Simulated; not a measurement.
The numbers below are computed, except where a source is named.
U2.5+, 89.5 electrons, occupied as [Rn] 5f2.5 7p1 (fractional occupations, a model configuration). Code: a radial shooting solver on a logarithmic mesh with Libxc functionals. Model: Dirac Kohn-Sham, PBE, spin-unpolarised, spherical densities, point nucleus; open shells are shared between the two j in proportion to 2j + 1.

Unscreened Slater integrals over Kohn-Sham orbitals (hartree). Large and small components are both included.

| integral | value |
|---|---|
| F0(7p3/2,7p3/2) | 0.21312 |
| F2(7p3/2,7p3/2) | 0.11895 |
| F0(7p3/2,7p1/2) | 0.22261 |
| G2(7p3/2,7p1/2) | 0.11821 |
| F0(7p3/2,5f7/2) | 0.27052 |
| F2(7p3/2,5f7/2) | 0.059033 |
| G2(7p3/2,5f7/2) | 0.016075 |
| G4(7p3/2,5f7/2) | 0.014740 |
| F0(7p3/2,5f5/2) | 0.27108 |
| F2(7p3/2,5f5/2) | 0.057799 |
| G2(7p3/2,5f5/2) | 0.015622 |
| G4(7p3/2,5f5/2) | 0.014328 |
| F0(7p1/2,7p1/2) | 0.23446 |
| F0(7p1/2,5f7/2) | 0.29484 |
| G4(7p1/2,5f7/2) | 0.018092 |
| F0(7p1/2,5f5/2) | 0.29551 |
| G2(7p1/2,5f5/2) | 0.019197 |
| F0(5f7/2,5f7/2) | 0.65180 |
| F2(5f7/2,5f7/2) | 0.32267 |
| F4(5f7/2,5f7/2) | 0.20931 |
| F6(5f7/2,5f7/2) | 0.15305 |
| F0(5f7/2,5f5/2) | 0.65905 |
| F2(5f7/2,5f5/2) | 0.32634 |
| F4(5f7/2,5f5/2) | 0.21176 |
| G2(5f7/2,5f5/2) | 0.32602 |
| G4(5f7/2,5f5/2) | 0.21159 |
| G6(5f7/2,5f5/2) | 0.15476 |
| F0(5f5/2,5f5/2) | 0.66655 |
| F2(5f5/2,5f5/2) | 0.33033 |
| F4(5f5/2,5f5/2) | 0.21447 |

Cost: the run behind this needed 0.17 s (wall time) on one thread (processor not recorded).
